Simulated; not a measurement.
# One reagent, a row of partners

Four-centre ligand exchange: HCl meets different compounds of Si. Each row is one chosen step, not always the lowest open to these reactants.

Gas-phase electronic energies, without zero-point energy, by CCSD(T) at an estimated basis limit (MP2 extrapolated from triple and quadruple zeta, plus CCSD(T) − MP2 in triple zeta); the program, def2-TZVPP and QZVPP, frozen cores, on PBE0-D4/def2-TZVP structures. Extrapolation: Hartree–Fock as exp(−7.88 √X), correlation as X^−2.97. All energies, in eV, count from the separated reactants, without counterpoise correction; the start and end structures are the complexes reached by relaxing down from the saddle, and deeper ones may exist. Brackets give SMILES, or, where every atom is bracketed, only which atoms are joined. Steps whose reference was doubtful or whose search ended elsewhere are left out.

| reactants | products | broken | formed | start structure | saddle | end structure | saddle by PBE-D4/TZ |
| --- | --- | --- | --- | --- | --- | --- | --- |
| Si₂H₆O ([OH][SiH2][SiH3]) + HCl | SiH₃ClO ([OH][SiH2][Cl]) + SiH₄ | Cl–H, Si–Si | Cl–Si, H–Si | -0.056 | ? | -1.308 | 1.056 |
| CH₁₂Si₄ ([CH3][Si]([SiH3])([SiH3])[SiH3]) + HCl | CH₉ClSi₃ ([CH3][Si]([SiH3])([SiH3])[Cl]) + SiH₄ | Cl–H, Si–Si | Cl–Si, H–Si | -0.067 | 1.379 | -0.976 | 1.118 |
| SiNH₅O ([NH2][SiH2][OH]) + HCl | SiH₃ClO ([OH][SiH2][Cl]) + NH₃, still joined by a dative N–Si bond | Cl–H, N–Si | Cl–Si, H–N | -0.229 | 0.069 | -0.585 | -0.134 |
| SiH₃F ([F][SiH3]) + HCl | SiH₃Cl ([SiH3][Cl]) + HF | Cl–H, F–Si | Cl–Si, F–H | -0.119 | 1.558 | 0.203 | 1.119 |

(1) What is the height of the saddle for Si₂H₆O ([OH][SiH2][SiH3]) + HCl? (Judge from chemistry; the value comes from the calculation.)

(2) How do the PBE-D4 saddles lie against the coupled-cluster estimate?

No T1 diagnostic of these runs exceeds 0.014.

For scale, one of the runs: CCSD(T)/def2-TZVPP, 423 basis functions, launched by `dft run in.yaml --threads 4 --pin off --events-out ev --progress --plain --max-ram 66560MiB --backend cuda --devices 0, --max-vram 37GiB`. The run took 22 s on 4 CPU threads of an AMD EPYC 7R13 and a share of one NVIDIA H100 (shared host), with 0.96 GiB of host memory at its peak.

## Answers

(1) Computed: 1.497 eV relative to the separated reactants, between the members at 1.379 and 1.558; above its start structure the barrier is 1.497 − (-0.056) ≈ 1.553 eV.

(2) All lower, by 0.203 to 0.441 eV.
